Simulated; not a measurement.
Computed with an electronic-structure code on PBE0-D4/def2-TZVP structures; ΔE is electronic, products minus reactants. CCSD(T)/CBS adds triple-zeta CCSD(T) − MP2 to the extrapolated MP2 energy (def2 sets, frozen cores). This one scheme is used for every species. For Ge outer-core shells are correlated without core-valence functions, which leaves a few kJ/mol of doubt a bond. Scalar relativity is left out up to krypton.

`[F][Ge]1([SiH3])[BH][CH2]1` + H₂ → `[F][GeH]1[BH][CH2]1` + SiH₄  (hydrogenolysis of a Ge–Si bond)

| species | CCSD(T)/CBS(def2) energy (Eh) |
| --- | --- |
| `[F][Ge]1([SiH3])[BH][CH2]1` | -2531.42149 |
| H₂ | -1.17544 |
| `[F][GeH]1[BH][CH2]1` | -2241.13155 |
| SiH₄ | -291.46306 |

Problem. Work out ΔE.

Solution. ΔE = (-2241.13155) + (-291.46306) − (-2531.42149) − (-1.17544) = 0.00232 Eh = +6.1 kJ/mol.

Problem. What do rigid-rotor, harmonic-oscillator terms from PBE0-D4/def2-TZVP frequencies (298.15 K, 1 bar) make of the CCSD(T)/CBS value? (An estimate is asked.)

Solution. The calculation gave: ΔZPE = +9.3 kJ/mol, ΔH = +10.0 kJ/mol, ΔS = 13 J/(mol·K), ΔG = +6.1 kJ/mol.

Largest T1 diagnostic among the species: 0.014.

From r2SCAN to r2SCAN0 (25 % exact exchange), in def2-TZVPP and without D4, ΔE moves by −4.6 kJ/mol. At CCSD(T), def2-SVP lies −19.6 kJ/mol from the extrapolated value and def2-TZVPP −5.0 kJ/mol.

Wall times of runs on species here (2 to 11 atoms): PBE0-D4/def2-TZVPP single point (4 runs), 0.05 to 2.8 s each; PBE0-D4/def2-TZVP vibrational analysis (4 runs), 0.15 s to 2.2 min each. They ran on 2 to 4 threads of Arm Neoverse V2 or Intel Xeon Platinum 8488C (where recorded). Some hosts were shared with other jobs. The program was a development build.
